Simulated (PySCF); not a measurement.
A series of related compounds: SMILES C[N]=[W]([Cl])([Cl])=[N]C, C2H6Cl2N2W; `C[N]=[W]([F])([F])=[N]C`, C2H6F2N2W; W(NMe)2(NH2)2 (C[N]=[W]([NH2])([NH2])=[N]C, C2H10N4W).

Theory: NMR shieldings at PBE0/pcSseg-1 (def2-TZVP on W)/GIAO, PBE0-D3(BJ)/def2-SVP geometry, in PySCF 2.14.0 with density-fitted response routines (in vacuum, scalar relativity only through the core potential, one computed conformer, fast rotation and ring inversion assumed for equivalent nuclei).

Shifts are taken against calculated references (same method and geometry level): TMS for 13C.

Problem. How does the 13C shift change along the series?

Solution. 
| compound | change | δ (ppm) | HOMO–LUMO gap (eV) |
| --- | --- | --- | --- |
| W(NMe)2Cl2 | base | 49.7 | 5.48 |
| W(NMe)2F2 | ligand (both): Cl to F | 48.3 | 6.23 |
| W(NMe)2(NH2)2 | ligand (both): Cl to NH2 | 47.2 | 6.25 |

W is described by an effective core potential, so it has no shielding of its own here; spin–orbit effects on the atoms bonded to it, which can be large, are absent, and the values of these neighbours are rough.

Cost: 3 timed runs behind this (PBE0/pcSseg-1 W:def2-TZVP NMR shielding; inputs of 13 to 17 atoms) took 35 to 72 s of wall time each, on one thread of various Arm Neoverse processors. The hosts were shared with other jobs, which can slow a run.
